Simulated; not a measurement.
The gradient vanishes at this geometry of BH2F.

```xyz
4

B      0.0259     0.0448     0.0000
H      1.2220    -0.0030     0.0000
H     -0.6136     1.0568     0.0000
F     -0.6343    -1.0986     0.0000
```
Charge 0, spin multiplicity 1.

**Question.** A frequency calculation with r2SCAN/def2-TZVP, restricted as run follows. What does it show?

**Answer.** Minimum. Harmonic wavenumbers (cm⁻¹): 1021, 1081, 1180, 1353, 2563, 2667.
